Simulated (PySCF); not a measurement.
# Finite-field polarisability of F⁻ (fluorine, charge -1)

[Ne], closed-shell 1S. All numbers are calculated (PySCF 2.14, the spin-free X2C one-electron Hamiltonian (Gaussian nucleus), in aug-cc-pVQZ-DK (6s5p4d3f2g, 80 functions)). Frozen: 1s2. Energy changes in a uniform field (μhartree):

```tsv
axis	F (au)	HF	MP2	CCSD	CCSD(T)
x	0.0049	-98.868	-129.256	-119.728	-127.008
x	0.0098	-395.780	-517.551	-479.380	-508.577
```

Problem. Derive α along x at CCSD(T) from the two fields.

Solution. With ΔE = −αF²/2 − γF⁴/24, α = −(16 ΔE(F) − ΔE(2F))/(6F²) = 10.58 bohr³.

Problem. And the mean polarisability at each level?

Solution. HF 8.233, MP2 10.76, CCSD 9.970, CCSD(T) 10.58 bohr³.

The polarisability of an anion needs two sets of diffuse s and p functions; this basis lacks them, so these values show the method and not the converged property.
